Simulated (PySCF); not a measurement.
3-bromothiophene, C4H3BrS.
Atom-mapped SMILES: `[Br:1][c:2]1[cH:3][cH:4][s:5][cH:6]1`

NICS is the negative of the GIAO shielding at a point without a nucleus: at the ring centre (0) and 1 Å above and below it (1); zz is the component along the ring normal. Level: GIAO PBE0/pcSseg-1 (PySCF, non-relativistic, gas phase) on the PBE0-D3(BJ)/def2-SVP geometry, one conformer. Spin–orbit coupling is left out although an atom past zinc is present.

Ring bond lengths (Å), with Mayer bond orders in brackets: C2–C3 1.425 (1.21), C3–C4 1.368 (1.56), C4–S5 1.717 (1.19), S5–C6 1.716 (1.17), C6–C2 1.370 (1.52).

Task: What do the NICS probes read (ppm)?

Result: 
```
          ring                                               type  NICS(0)  NICS(1), two faces  NICS(1)zz, two faces  rms pucker (Å)  centre to ring atoms, mean (Å)
C2–C3–C4–S5–C6  5-membered ring with S; formal bonds all aromatic    -13.2       -11.3 / -11.3         -26.2 / -26.2            0.00                            1.29
```

Task: What can be read from them?

Result: 
- C2–C3–C4–S5–C6: mean NICS(1)zz -26.2 ppm, shielded. The ring is flat and has no four-coordinate atom; by the NICS criterion it is aromatic.

Task: What does the geometric index give? HOMA = 1 − mean of α(R − Ropt)² over the ring bonds, with Krygowski's 1993 parameters (CC: Ropt 1.388 Å, α 257.7 Å⁻²; CS: Ropt 1.677 Å, α 94.09 Å⁻²).

Result: 
- C2–C3–C4–S5–C6: HOMA 0.83; the largest term is that of C2–C3, α(R − Ropt)² = 0.35. The geometric and the magnetic index point the same way.

Task: At the second NICS(1) probe listed for ring C2–C3–C4–S5–C6, 1 Å off the ring, what do the in-plane components average?

Result: The isotropic value is a third of the trace: (3 × -11.3 − (-26.2))/2 = -3.9 ppm.

Task: How shielded are the nuclei of the rings and their hydrogens (means over atoms taken as equivalent)?

Result: 
```
  atoms                        environment  σ isotropic (ppm)  principal values of the symmetric part, first atom (ppm)
     C2               aromatic C–Br carbon               53.9                                        -24.4, 71.7, 114.3
     C3                 aromatic CH carbon               48.9                                        -32.4, 43.3, 135.7
     C4  aromatic CH next to a ring sulfur               51.2                                        -40.3, 46.5, 147.4
     S5              thiophene-type sulfur              266.3                                       135.1, 256.2, 407.5
     C6  aromatic CH next to a ring sulfur               53.3                                        -34.0, 58.4, 135.5
H on C3                  aromatic hydrogen              24.19                                          20.0, 25.2, 27.4
H on C4                  aromatic hydrogen              24.10                                          21.1, 24.4, 26.8
H on C6                  aromatic hydrogen              24.22                                          20.0, 25.5, 27.2
```

Task: How do the values depend on the level or the medium?

Result: 
| level | NICS(0), C2–C3–C4–S5–C6 | mean NICS(1)zz, C2–C3–C4–S5–C6 |
| --- | --- | --- |
| PBE0/pcSseg-1, gas | -13.2 | -26.2 |
| mPW1PW91/pcSseg-2, gas | -13.1 | -26.6 |
| BLYP/pcSseg-2, gas | -12.5 | -25.7 |
| BP86/pcSseg-2, gas | -12.7 | -26.0 |
| HF/pcSseg-2, gas | -13.8 | -27.0 |
| LDA/pcSseg-2, gas | -12.3 | -26.2 |
| OPBE/pcSseg-2, gas | -13.4 | -26.4 |
| PBE/pcSseg-2, gas | -12.7 | -26.1 |

The geometry is the same throughout.

Run times: 8 timed runs behind this (inputs of 9 atoms) took 24 to 43 s of wall time each (median 41 s), on one thread (processor not recorded). For example: PBE0/pcSseg-1 NMR shielding, 24 s; HF/pcSseg-2 NMR shielding, 25 s; LDA/pcSseg-2 NMR shielding, 39 s; BP86/pcSseg-2 NMR shielding, 42 s; BLYP/pcSseg-2 NMR shielding, 43 s; PBE/pcSseg-2 NMR shielding, 43 s. Each time covers all that its run computed.
